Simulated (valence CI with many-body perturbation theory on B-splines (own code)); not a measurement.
## E1 line list for Og85+

Method: configuration interaction combined with many-body perturbation theory (CI+MBPT): five valence electrons over a frozen Dirac-Fock core [Ar] 3d10, a basis of 9 s, 9 p, 8 d, 6 f, 3 g, 1 h functions for each j, with the one-electron correlation potential Σ1 (screened to all orders), the two-electron term Σ2, the three-electron term Σ3, Breit, model QED; selected single and double excitations, second order for the rest (own B-spline code, finite nucleus).

No measured spectrum was set against this ion. As an estimate, large intervals hold to a few tenths of a per cent, small ones and those within an open d or f shell to about a per cent. Among the levels kept, up to 640 cm⁻¹ of a level comes from second order outside the variational space, and about a tenth of that is noise between levels of different J, which matters for small intervals. The start configuration was taken from a lighter ion of the sequence.

Lines 51 to 100 of 252 in falling wavelength, among levels below 2259.6 eV, chosen from the strongest by gf and those to the six lowest levels. Wavelengths and rates use the calculated energies. Electric multipoles are in the length gauge, E1 and E2 with the static RPA response of the core. Weak lines are less certain than strong ones. Lines between different terms over intervals too small for the method are left out, as are lines whose strength nearly cancels. The highest levels of a list are the least certain.

Levels are named by their leading jj configuration (3d3/2^4 stands for four electrons in 3d with j = 3/2), which in mixed levels can hold well under half, so a name can repeat and another be missing. Letters in brackets count levels of one name in rising energy.

| λ vac (Å) | Upper | Lower | A (s⁻¹) | S (a.u.) with core polarisation | S without |
| --- | --- | --- | --- | --- | --- |
| 42.53 | (4s 4p1/2^2 4d3/2^2) J=3/2 | (4s 4p1/2^2 4p3/2 4d3/2) J=5/2 [b] | 7.44e+10 | 1.13e-02 | 1.18e-02 |
| 42.51 | (4s^2 4p1/2 4d3/2^2) J=5/2 | (4s^2 4p1/2 4p3/2 4d3/2) J=5/2 [b] | 2.40e+10 | 5.45e-03 | 5.67e-03 |
| 42.51 | (4s 4p1/2^2 4p3/2 4d3/2) J=3/2 [a] | (4s 4p1/2^2 4p3/2^2) J=1/2 | 2.28e+10 | 3.46e-03 | 3.60e-03 |
| 40.10 | (4s 4p1/2^2 4d3/2^2) J=5/2 | (4s 4p1/2^2 4p3/2 4d3/2) J=3/2 [b] | 6.50e+10 | 1.24e-02 | 1.29e-02 |
| 40.02 | (4s^2 4p1/2 4d3/2 4d5/2) J=3/2 [a] | (4s^2 4p1/2 4p3/2 4d5/2) J=5/2 [b] | 2.71e+10 | 3.44e-03 | 3.56e-03 |
| 39.78 | (4s^2 4p1/2 4p3/2 4d3/2) J=5/2 [a] | (4s^2 4p1/2 4p3/2^2) J=5/2 | 5.61e+10 | 1.05e-02 | 1.09e-02 |
| 39.49 | (4s^2 4p1/2 4p3/2 4d3/2) J=3/2 [a] | (4s^2 4p1/2 4p3/2^2) J=5/2 | 5.04e+10 | 6.13e-03 | 6.38e-03 |
| 39.42 | (4s 4p1/2^2 4d3/2^2) J=1/2 | (4s 4p1/2^2 4p3/2 4d3/2) J=1/2 [b] | 6.40e+10 | 3.87e-03 | 4.04e-03 |
| 39.30 | (4s^2 4p1/2 4d3/2 4d5/2) J=7/2 [a] | (4s^2 4p1/2 4p3/2 4d5/2) J=5/2 [a] | 2.47e+10 | 5.92e-03 | 6.14e-03 |
| 39.04 | (4s 4p1/2^2 4p3/2 4d3/2) J=3/2 [b] | (4s 4p1/2^2 4p3/2^2) J=3/2 | 7.52e+10 | 8.84e-03 | 9.20e-03 |
| 38.88 | (4s 4p1/2^2 4p3/2 4d3/2) J=3/2 [b] | (4s 4p1/2^2 4p3/2^2) J=1/2 | 3.07e+10 | 3.57e-03 | 3.71e-03 |
| 38.73 | (4s 4p1/2^2 4p3/2 4d3/2) J=5/2 [a] | (4s 4p1/2^2 4p3/2^2) J=5/2 | 4.23e+10 | 7.27e-03 | 7.54e-03 |
| 38.69 | (4s^2 4p1/2 4d3/2^2) J=5/2 | (4s^2 4p1/2 4p3/2 4d3/2) J=7/2 | 1.93e+10 | 3.31e-03 | 3.42e-03 |
| 38.69 | (4s^2 4p1/2 4p3/2 4d3/2) J=5/2 [a] | (4s^2 4p1/2 4p3/2^2) J=3/2 | 2.06e+08 | 3.53e-05 | 3.73e-05 |
| 38.63 | (4s 4p1/2^2 4p3/2 4d3/2) J=3/2 [a] | (4s 4p1/2^2 4p3/2^2) J=5/2 | 8.91e+10 | 1.01e-02 | 1.05e-02 |
| 38.57 | (4s^2 4p1/2 4p3/2 4f5/2) J=7/2 [a] | (4s^2 4p1/2 4p3/2 4d5/2) J=7/2 [b] | 2.93e+10 | 6.64e-03 | 6.88e-03 |
| 38.52 | (4s^2 4p1/2 4p3/2 4d3/2) J=7/2 | (4s^2 4p1/2 4p3/2^2) J=5/2 | 2.03e+10 | 4.59e-03 | 4.76e-03 |
| 38.49 | (4s^2 4p1/2 4d3/2^2) J=1/2 | (4s^2 4p1/2 4p3/2 4d3/2) J=1/2 [b] | 5.88e+10 | 3.31e-03 | 3.44e-03 |
| 38.42 | (4s^2 4p1/2 4p3/2 4d3/2) J=3/2 [a] | (4s^2 4p1/2 4p3/2^2) J=3/2 | 3.41e+10 | 3.81e-03 | 3.95e-03 |
| 38.40 | (4s^2 4p1/2 4d3/2 4d5/2) J=7/2 [a] | (4s^2 4p1/2 4p3/2 4d5/2) J=9/2 | 2.38e+10 | 5.32e-03 | 5.52e-03 |
| 38.38 | (4s^2 4p1/2 4p3/2 4d3/2) J=1/2 [a] | (4s^2 4p1/2 4p3/2^2) J=3/2 | 3.71e+10 | 2.07e-03 | 2.15e-03 |
| 38.31 | (4s 4p1/2^2 4d3/2^2) J=1/2 | (4s 4p1/2^2 4p3/2 4d3/2) J=3/2 [b] | 7.86e+10 | 4.36e-03 | 4.53e-03 |
| 38.30 | (4s^2 4p1/2^2 4d3/2) J=3/2 | (4s^2 4p1/2^2 4p3/2) J=3/2 | 8.92e+10 | 9.90e-03 | 1.03e-02 |
| 38.08 | (4s 4p1/2^2 4d3/2^2) J=3/2 | (4s 4p1/2^2 4p3/2 4d3/2) J=3/2 [a] | 7.38e+10 | 8.04e-03 | 8.35e-03 |
| 38.02 | (4s^2 4p1/2 4d3/2 4d5/2) J=9/2 | (4s^2 4p1/2 4p3/2 4d5/2) J=9/2 | 8.96e+10 | 2.43e-02 | 2.52e-02 |
| 37.98 | (4s 4p1/2^2 4d3/2^2) J=5/2 | (4s 4p1/2^2 4p3/2 4d3/2) J=7/2 | 5.53e+10 | 8.98e-03 | 9.32e-03 |
| 37.96 | (4s 4p1/2^2 4p3/2 4d3/2) J=1/2 [b] | (4s 4p1/2^2 4p3/2^2) J=3/2 | 6.95e+10 | 3.75e-03 | 3.90e-03 |
| 37.75 | (4s^2 4p1/2 4d3/2^2) J=5/2 | (4s^2 4p1/2 4p3/2 4d3/2) J=3/2 [a] | 3.92e+10 | 6.24e-03 | 6.47e-03 |
| 37.49 | (4s^2 4p1/2 4d3/2^2) J=5/2 | (4s^2 4p1/2 4p3/2 4d3/2) J=5/2 [a] | 5.34e+10 | 8.33e-03 | 8.66e-03 |
| 37.46 | (4s 4p1/2^2 4p3/2 4d3/2) J=7/2 | (4s 4p1/2^2 4p3/2^2) J=5/2 | 2.90e+10 | 6.02e-03 | 6.26e-03 |
| 37.33 | (4s^2 4p1/2 4d3/2^2) J=3/2 | (4s^2 4p1/2 4p3/2 4d3/2) J=3/2 [b] | 3.69e+10 | 3.79e-03 | 3.92e-03 |
| 37.20 | (4s^2 4p1/2 4d3/2 4d5/2) J=7/2 [a] | (4s^2 4p1/2 4p3/2 4d5/2) J=7/2 [a] | 1.84e+10 | 3.74e-03 | 3.87e-03 |
| 36.89 | (4s^2 4p1/2 4d3/2^2) J=3/2 | (4s^2 4p1/2 4p3/2 4d3/2) J=5/2 [b] | 4.42e+10 | 4.38e-03 | 4.55e-03 |
| 36.76 | (4s 4p1/2^2 4d3/2^2) J=5/2 | (4s 4p1/2^2 4p3/2 4d3/2) J=5/2 [a] | 6.64e+10 | 9.77e-03 | 1.01e-02 |
| 36.41 | (4s^2 4p1/2^2 4f5/2) J=5/2 | (4s^2 4p1/2^2 4d5/2) J=5/2 | 3.15e+10 | 4.51e-03 | 4.66e-03 |
| 35.34 | (4s 4p1/2^2 4d3/2^2) J=1/2 | (4s 4p1/2^2 4p3/2 4d3/2) J=3/2 [a] | 8.32e+10 | 3.63e-03 | 3.76e-03 |
| 34.49 | (4s^2 4p1/2 4p3/2 4d3/2) J=5/2 [b] | (4s^2 4p1/2 4p3/2^2) J=3/2 | 1.85e+10 | 2.25e-03 | 2.33e-03 |
| 34.20 | (4s^2 4p1/2 4p3/2 4f5/2) J=7/2 [b] | (4s^2 4p1/2 4p3/2 4d5/2) J=7/2 [a] | 4.51e+10 | 7.11e-03 | 7.34e-03 |
| 34.11 | (4s^2 4p1/2 4p3/2 4d3/2) J=3/2 [b] | (4s^2 4p1/2 4p3/2^2) J=3/2 | 6.01e+09 | 4.70e-04 | 4.83e-04 |
| 33.94 | (4s^2 4p1/2 4p3/2 4d3/2) J=1/2 [b] | (4s^2 4p1/2 4p3/2^2) J=3/2 | 7.13e+10 | 2.75e-03 | 2.86e-03 |
| 29.72 | (4s^2 4p1/2^2 4f7/2) J=7/2 | (4s^2 4p1/2^2 4d5/2) J=5/2 | 9.17e+11 | 9.51e-02 | 9.82e-02 |
| 23.11 | (4s 4p1/2^2 4p3/2 4d5/2) J=3/2 [a] | (4s 4p1/2^2 4p3/2^2) J=3/2 | 1.28e+12 | 3.11e-02 | 3.22e-02 |
| 23.05 | (4s 4p1/2^2 4p3/2 4d5/2) J=3/2 [a] | (4s 4p1/2^2 4p3/2^2) J=1/2 | 2.91e+11 | 7.03e-03 | 7.28e-03 |
| 22.95 | (4s^2 4p1/2 4p3/2 4f5/2) J=5/2 [a] | (4s^2 4p1/2 4p3/2 4d3/2) J=5/2 [b] | 7.60e+10 | 2.72e-03 | 2.82e-03 |
| 22.84 | (4s^2 4p1/2 4d3/2 4d5/2) J=7/2 [a] | (4s^2 4p1/2 4p3/2 4d3/2) J=7/2 | 7.72e+11 | 3.63e-02 | 3.76e-02 |
| 22.73 | (4s^2 4p1/2 4p3/2 4d5/2) J=3/2 [a] | (4s^2 4p1/2 4p3/2^2) J=5/2 | 2.19e+11 | 5.08e-03 | 5.27e-03 |
| 22.72 | (4s^2 4p1/2 4p3/2 4f5/2) J=5/2 [b] | (4s^2 4p1/2 4p3/2 4d3/2) J=5/2 [b] | 7.89e+11 | 2.74e-02 | 2.84e-02 |
| 22.71 | (4s^2 4p1/2 4d3/2 4d5/2) J=9/2 | (4s^2 4p1/2 4p3/2 4d3/2) J=7/2 | 4.35e+11 | 2.51e-02 | 2.60e-02 |
| 22.69 | (4s^2 4p1/2 4d3/2 4d5/2) J=5/2 [a] | (4s^2 4p1/2 4p3/2 4d3/2) J=7/2 | 8.59e+10 | 2.97e-03 | 3.08e-03 |
| 22.58 | (4s 4p1/2^2 4p3/2^2) J=5/2 | (4s^2 4p1/2^2 4f7/2) J=7/2 | 2.50e+08 | 8.52e-06 | 8.92e-06 |

Run time: the calculation behind this took 6.9 min of wall time on one thread of Arm Neoverse N1. The host was shared with other jobs, which can slow a run.
